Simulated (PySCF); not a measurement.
**29Si chemical shifts**

Calculated, not measured (PySCF 2.14): GFN2-xTB geometry, NMR shieldings at PBE0/pcSseg-1/GIAO. No relativistic terms, one computed conformer, one averaged value for each set of equivalent atoms, in vacuum.

Shieldings were converted by a linear fit to measured shifts: 29Si (scatter 8.9 ppm rms, 25.8 ppm with the 6 outliers that the fit left out vs TMS, solution or neat liquid). A few per cent of atoms miss by over 2 rms, more outside the fitted compound classes.

Give the 29Si shifts of `O=CC#C[Si@H]([SiH3])P`, `CNC[Si@@](N)(C#N)OC`, `C#C[Si@@H](Cl)S/C=C\C[SiH3]`, `C#C[Si@H]1C=C(O[SiH3])[SiH2]O1`, `C#CC(=O)O[Si@@H](C)C=C`, `C#C[SiH2]C[Si@@H](F)C[SiH3]`, `CSC1=C[SiH2]S1`, `C[SiH2]C1=CC[SiH2][Si@H]1F`.

## Answers


```
                                                        compound                                               environment  δ (ppm)
                [O:1]=[CH:2][C:3]#[C:4][Si@H:5]([SiH3:6])[PH2:7]                        Si5: silicon bonded to C, P, Si, H    -70.3
                [O:1]=[CH:2][C:3]#[C:4][Si@H:5]([SiH3:6])[PH2:7]                            Si6: silicon bonded to Si, 3 H    -97.4
                                             CNC[Si@@](N)(C#N)OC                               silicon bonded to 2 C, N, O    -40.1
[CH:1]#[C:2][Si@@H:3]([Cl:4])[S:5]/[CH:6]=[CH:7]\[CH2:8][SiH3:9]                        Si3: silicon bonded to C, Cl, S, H    -21.3
[CH:1]#[C:2][Si@@H:3]([Cl:4])[S:5]/[CH:6]=[CH:7]\[CH2:8][SiH3:9]                             Si9: silicon bonded to C, 3 H    -70.3
  [CH:1]#[C:2][Si@H:3]1[CH:4]=[C:5]([O:6][SiH3:7])[SiH2:8][O:9]1    Si3: silicon bonded to 2 C, O, H, in a 5-membered ring    -27.9
  [CH:1]#[C:2][Si@H:3]1[CH:4]=[C:5]([O:6][SiH3:7])[SiH2:8][O:9]1    Si8: silicon bonded to C, O, 2 H, in a 5-membered ring    -29.0
  [CH:1]#[C:2][Si@H:3]1[CH:4]=[C:5]([O:6][SiH3:7])[SiH2:8][O:9]1                             Si7: silicon bonded to O, 3 H    -43.8
                                          C#CC(=O)O[Si@@H](C)C=C                               silicon bonded to 2 C, O, H    -14.4
      [CH:1]#[C:2][SiH2:3][CH2:4][Si@@H:5]([F:6])[CH2:7][SiH3:8]                          Si5: silicon bonded to 2 C, F, H     12.8
      [CH:1]#[C:2][SiH2:3][CH2:4][Si@@H:5]([F:6])[CH2:7][SiH3:8]                           Si3: silicon bonded to 2 C, 2 H    -65.8
      [CH:1]#[C:2][SiH2:3][CH2:4][Si@@H:5]([F:6])[CH2:7][SiH3:8]                             Si8: silicon bonded to C, 3 H    -70.6
                                                  CSC1=C[SiH2]S1         silicon bonded to C, S, 2 H, in a 4-membered ring    -42.7
       [CH3:1][SiH2:2][C:3]1=[CH:4][CH2:5][SiH2:6][Si@H:7]1[F:8]  Si7: silicon bonded to C, F, Si, H, in a 5-membered ring     22.4
       [CH3:1][SiH2:2][C:3]1=[CH:4][CH2:5][SiH2:6][Si@H:7]1[F:8]                           Si2: silicon bonded to 2 C, 2 H    -39.2
       [CH3:1][SiH2:2][C:3]1=[CH:4][CH2:5][SiH2:6][Si@H:7]1[F:8]   Si6: silicon bonded to C, Si, 2 H, in a 5-membered ring    -78.8
```

Run times: 8 timed runs behind this (PBE0/pcSseg-1 NMR shielding; inputs of 12 to 20 atoms) took 38 s to 2 min of wall time each (median 64 s), on one thread of various Arm Neoverse and Intel Xeon processors. The hosts were shared with other jobs.
